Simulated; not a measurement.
Results of a calculation; reference values are marked as such.
The berkelium ion Bk82+, 15 electrons, occupied as [He] 2s2 2p4 3s2 3p3 3d2 (not the ground configuration). Level of theory: Dirac Kohn-Sham, BLYP, spin-unpolarised, spherical densities, finite nucleus; open shells fill j = l - 1/2 first; Fermi nuclear charge, rms radius 5.82 fm (estimated from 0.836 A^(1/3) + 0.57 fm) (a radial shooting solver on a logarithmic mesh with Libxc functionals).

Spin-orbit splittings of the eigenvalues, e(l+1/2) - e(l-1/2), with zeta = 2 splitting/(2l+1) and mean radii in bohr:

[
 {"shell": "2p", "occ.": "4", "splitting (eV)": "5181", "zeta (eV)": "3454", "<r> j=l-1/2": "0.04106", "<r> j=l+1/2": "0.05158"},
 {"shell": "3p", "occ.": "3", "splitting (eV)": "1414", "zeta (eV)": "942.4", "<r> j=l-1/2": "0.1173", "<r> j=l+1/2": "0.1333"},
 {"shell": "3d", "occ.": "2", "splitting (eV)": "306.7", "zeta (eV)": "122.7", "<r> j=l-1/2": "0.1127", "<r> j=l+1/2": "0.1175"}
]

Run time: the run behind this needed 0.09 s of wall time on one thread (processor not recorded).
